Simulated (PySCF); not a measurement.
A GIAO shielding run with PySCF 2.14 (density fitting, non-relativistic, gas phase) on SMILES [SiH3]C[C@H]([SiH3])[SiH2]S[SiH3], C$_{2}$H$_{14}$SSi$_{4}$:

```
$ OMP_NUM_THREADS=1 python probes_run.py task.json out

{"job": {"kind": "nmr", "xc": "PBE0", "basis": "pcSseg-1"}, "charge": 0, "multiplicity": 1}
Si    -2.352439    -1.686569    -1.162918
C     -2.065306    -0.003219    -0.327357
C     -0.850478     0.075226     0.606567
Si    -0.997445     1.605024     1.752724
Si     0.776844     0.056412    -0.353677
S      2.362450     0.081296     1.101927
Si     4.118057     0.004242    -0.113354
H     -2.379034    -2.733898    -0.140141
H     -1.302042    -1.973591    -2.140491
H     -3.642785    -1.644192    -1.854744
H     -1.982931     0.775142    -1.089469
H     -2.967875     0.236577     0.243849
H     -0.858141    -0.804258     1.259509
H     -2.271523     1.489254     2.472162
H      0.106032     1.670559     2.701793
H     -1.040613     2.806745     0.912840
H      0.929511     1.237488    -1.206046
H      0.992012    -1.140836    -1.166920
H      4.145605     1.183134    -0.970685
H      5.193682    -0.009464     0.860961
H      4.077497    -1.208130    -0.922895
```

Hardware: 1 thread of an Arm Neoverse V2, shared host. The job also computes population analyses, field gradients.

Task: How large is the calculation?

Result: 98 electrons, 224 basis functions and 1283 auxiliary functions.

Task: How long does it take, and how much memory does it need?

Result: 58 s of wall time, with 12 SCF cycles and 4 response iterations; peak memory 1 GiB. Times on a shared host scatter by some tens of per cent.
